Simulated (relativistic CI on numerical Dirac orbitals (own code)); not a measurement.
Level scheme of No V

Computed by Dirac-Coulomb-Breit CI, KLI orbitals optimised for each configuration, model QED (radiative potential, 1s self-energy scaled to tabulated hydrogen-like ionisation energies), valence Slater integrals scaled by 0.85, P86 correlation energy added to each configuration (own radial code, finite nucleus).

CI space (outside the closed core [Xe] 4f14 5d10): 5f12.6s2.6p6, 5f11.6s2.6p6.6d, 5f14.6s2.6p4, 5f11.6s2.6p6.7s, 5f13.6s2.6p5, 5f12.6s2.6p5.6d, 5f11.6s2.6p6.7p, 5f12.6s2.6p5.6f, 5f12.6s2.6p5.7s, 5f11.6s2.6p6.8s, 5f11.6s2.6p6.8p, 5f10.6s2.6p6.7s2, 5f14.6p6, 5f14.6s.6p5, 5f13.6s.6p6, 5f12.6s2.6p5.8s. Levels of other configurations are missing.

The lowest level is 5f12.6s2.6p6 3H_6, with 97 % of that term; Hund's rules for 5f12.6s2.6p6 give 3H with J = 6, in agreement.

```csv
No.,Configuration,Term,J,E (eV),%,Next component (%),jj configuration (%)
1,5f12.6s2.6p6,3H,6,0.0000,97,3 1I,5f7/2^6 (96)
2,5f12.6s2.6p6,3F,4,0.4246,59,36 1G,5f7/2^6 (100)
3,5f12.6s2.6p6,1D,2,1.8298,49,35 3F,5f7/2^6 (89)
4,5f12.6s2.6p6,3H,5,2.1648,100,,5f5/2^5 5f7/2^7 (100)
5,5f12.6s2.6p6,3F,4,2.6369,36,33 3H,5f5/2^5 5f7/2^7 (98)
6,5f12.6s2.6p6,3F,3,2.7751,100,,5f5/2^5 5f7/2^7 (100)
7,5f12.6s2.6p6,3P,2,4.1537,55,43 3F,5f5/2^5 5f7/2^7 (76)
8,5f12.6s2.6p6,3P,0,4.1603,77,23 1S,5f7/2^6 (88)
9,5f12.6s2.6p6,3H,4,4.7352,63,32 1G,5f5/2^4 5f7/2^8 (98)
10,5f12.6s2.6p6,1I,6,4.7421,97,3 3H,5f5/2^5 5f7/2^7 (96)
11,5f12.6s2.6p6,3P,1,5.1311,100,,5f5/2^5 5f7/2^7 (100)
12,5f12.6s2.6p6,1D,2,6.2695,48,30 3P,5f5/2^4 5f7/2^8 (85)
13,5f12.6s2.6p6,1S,0,9.8296,76,23 3P,5f5/2^4 5f7/2^8 (88)
14,5f11.6s2.6p6.6d,5G°,6,14.2163,62,16 3H°,5f7/2^5 6d3/2 (89)
15,5f11.6s2.6p6.6d,5H°,7,14.4770,61,17 3I°,5f7/2^5 6d3/2 (81)
16,5f11.6s2.6p6.6d,3L°,9,14.7203,47,26 5L°,5f7/2^5 6d3/2 (90)
17,5f11.6s2.6p6.6d,5I°,8,14.9161,35,28 3K°,5f7/2^5 6d3/2 (85)
18,5f11.6s2.6p6.6d,3F°,4,15.3332,28,22 5D°,5f7/2^5 6d3/2 (93)
19,5f11.6s2.6p6.6d,5G°,5,15.5893,29,21 3H°,5f7/2^5 6d3/2 (63)
20,5f11.6s2.6p6.6d,5L°,10,15.6690,87,12 3M°,5f7/2^5 6d5/2 (90)
21,5f13.6s2.6p5,1F,3,15.6858,54,33 3D,5f7/2^7 6p3/2^3 (98)
22,5f11.6s2.6p6.6d,3F°,3,15.7583,26,22 3D°,5f7/2^5 6d3/2 (84)
23,5f13.6s2.6p5,3F,4,15.7588,78,12 3G,5f7/2^7 6p3/2^3 (95)
24,5f11.6s2.6p6.6d,3H°,6,15.7794,24,20 5G°,5f7/2^5 6d3/2 (66)
25,5f11.6s2.6p6.6d,3G°,5,15.8080,27,26 3H°,5f7/2^5 6d3/2 (73)
26,5f13.6s2.6p5,3G,5,15.8452,100,,5f7/2^7 6p3/2^3 (100)
27,5f11.6s2.6p6.6d,5K°,9,15.9414,70,26 3L°,5f7/2^5 6d5/2 (88)
28,5f11.6s2.6p6.6d,3F°,2,15.9944,35,25 3D°,5f7/2^5 6d3/2 (91)
29,5f11.6s2.6p6.6d,3H°,6,16.0911,22,21 5H°,5f7/2^5 6d3/2 (58)
30,5f11.6s2.6p6.6d,3I°,7,16.1232,30,23 5H°,5f7/2^5 6d5/2 (55)
31,5f11.6s2.6p6.6d,5I°,8,16.1704,47,34 3K°,5f7/2^5 6d5/2 (83)
32,5f11.6s2.6p6.6d,5G°,5,16.2329,27,20 3G°,5f7/2^5 6d3/2 (35)
33,5f11.6s2.6p6.6d,3G°,4,16.2378,28,26 3F°,5f7/2^5 6d3/2 (79)
34,5f11.6s2.6p6.6d,3I°,7,16.3974,21,15 3K°,5f7/2^5 6d3/2 (54)
35,5f11.6s2.6p6.6d,3D°,1,16.4666,31,24 5D°,5f7/2^5 6d3/2 (89)
36,5f11.6s2.6p6.6d,5I°,6,16.5252,19,16 3I°,5f5/2^5 5f7/2^6 6d3/2 (43)
37,5f11.6s2.6p6.6d,3F°,3,16.6095,21,20 3G°,5f7/2^5 6d3/2 (87)
38,5f11.6s2.6p6.6d,3P°,0,16.7094,50,42 5D°,5f7/2^5 6d3/2 (73)
39,5f11.6s2.6p6.6d,3G°,5,16.7187,59,14 5H°,5f5/2^5 5f7/2^6 6d3/2 (48)
40,5f11.6s2.6p6.6d,5L°,8,16.8110,48,23 3L°,5f5/2^5 5f7/2^6 6d3/2 (89)
41,5f11.6s2.6p6.6d,3H°,6,16.9505,44,19 5G°,5f7/2^5 6d5/2 (70)
42,5f11.6s2.6p6.6d,3I°,7,17.0351,40,35 5H°,5f7/2^5 6d5/2 (88)
43,5f11.6s2.6p6.6d,3D°,2,17.0375,34,21 3P°,5f7/2^5 6d3/2 (62)
44,5f11.6s2.6p6.6d,5G°,4,17.0736,27,22 3F°,5f7/2^5 6d5/2 (35)
45,5f11.6s2.6p6.6d,3I°,7,17.1184,43,31 5K°,5f5/2^5 5f7/2^6 6d3/2 (76)
46,5f11.6s2.6p6.6d,3P°,1,17.1679,32,26 5D°,5f7/2^5 6d3/2 (75)
47,5f11.6s2.6p6.6d,5D°,4,17.1907,29,19 3G°,5f5/2^5 5f7/2^6 6d3/2 (44)
48,5f11.6s2.6p6.6d,3G°,5,17.2152,23,17 5F°,5f7/2^5 6d5/2 (57)
49,5f11.6s2.6p6.6d,3H°,6,17.2488,32,15 3K°,5f7/2^5 6d5/2 (46)
50,5f11.6s2.6p6.6d,3D°,3,17.3071,24,23 3G°,5f7/2^5 6d5/2 (68)
51,5f13.6s2.6p5,1D,2,17.3745,54,38 3D,5f7/2^7 6p3/2^3 (99)
52,5f11.6s2.6p6.6d,3F°,2,17.3842,21,20 5D°,5f7/2^5 6d5/2 (71)
53,5f11.6s2.6p6.6d,3K°,8,17.4817,47,26 5I°,5f7/2^5 6d5/2 (77)
54,5f11.6s2.6p6.6d,5G°,5,17.4820,25,19 3G°,5f7/2^5 6d5/2 (41)
55,5f11.6s2.6p6.6d,5G°,4,17.5173,31,24 5H°,5f5/2^5 5f7/2^6 6d3/2 (50)
56,5f11.6s2.6p6.6d,3G°,3,17.5367,20,18 3D°,5f7/2^5 6d5/2 (52)
57,5f11.6s2.6p6.6d,3H°,6,17.5476,30,26 5G°,5f7/2^5 6d5/2 (52)
58,5f13.6s2.6p5,3F,3,17.6588,58,20 3G,5f5/2^5 5f7/2^8 6p3/2^3 (98)
59,5f11.6s2.6p6.6d,3G°,4,17.6655,26,24 3F°,5f7/2^5 6d5/2 (53)
60,5f11.6s2.6p6.6d,3F°,3,17.6859,35,18 5D°,5f5/2^5 5f7/2^6 6d3/2 (58)
61,5f11.6s2.6p6.6d,5F°,3,17.7079,34,22 5G°,5f5/2^5 5f7/2^6 6d3/2 (64)
62,5f11.6s2.6p6.6d,5D°,2,17.7837,27,21 3F°,5f7/2^5 6d5/2 (51)
63,5f11.6s2.6p6.6d,5G°,4,17.8170,21,19 5F°,5f5/2^5 5f7/2^6 6d3/2 (47)
64,5f11.6s2.6p6.6d,3I°,5,17.8494,25,20 3G°,5f5/2^5 5f7/2^6 6d3/2 (72)
65,5f11.6s2.6p6.6d,5G°,5,17.8794,23,23 5I°,5f5/2^5 5f7/2^6 6d3/2 (56)
66,5f11.6s2.6p6.6d,5L°,9,17.8830,69,22 3L°,5f5/2^5 5f7/2^6 6d5/2 (96)
67,5f11.6s2.6p6.6d,3I°,7,17.8856,43,20 5H°,5f7/2^5 6d5/2 (74)
68,5f11.6s2.6p6.6d,3F°,4,17.9201,27,22 1G°,5f7/2^5 6d5/2 (48)
69,5f11.6s2.6p6.6d,3H°,6,17.9302,23,21 3K°,5f5/2^5 5f7/2^6 6d3/2 (68)
70,5f11.6s2.6p6.6d,5D°,1,17.9304,38,32 3D°,5f5/2^5 5f7/2^6 6d3/2 (79)
```

Energies count from the lowest computed level; ° marks odd parity. Filled j subshells are mostly left out of the jj labels.

The mean weight of the leading LS term, summed over parents, in these 70 levels is 45 %, and that of the leading jj configuration (from the same eigenvectors) 75 %, so jj coupling describes them better and the LS labels are nominal.

At this charge configurations can still be misplaced by up to about 7 % of their energy. Levels and lines within the n = 5 or 6 shells can be off by up to 10 % or somewhat more, and those that change n by about 2 %, since core polarisation is missing. Levels that differ in their count of f electrons can be misplaced by several ten thousand cm⁻¹, since the correlation energy of f electrons is missing or only estimated; rates across such gaps can be off by orders of magnitude.

LS names give the leading component of a level, which can be under half, so a name can repeat, a term be missing and a line seem to break the LS rules.

Run time: the calculation behind this took 5.3 s (wall time) on one thread (processor not recorded).
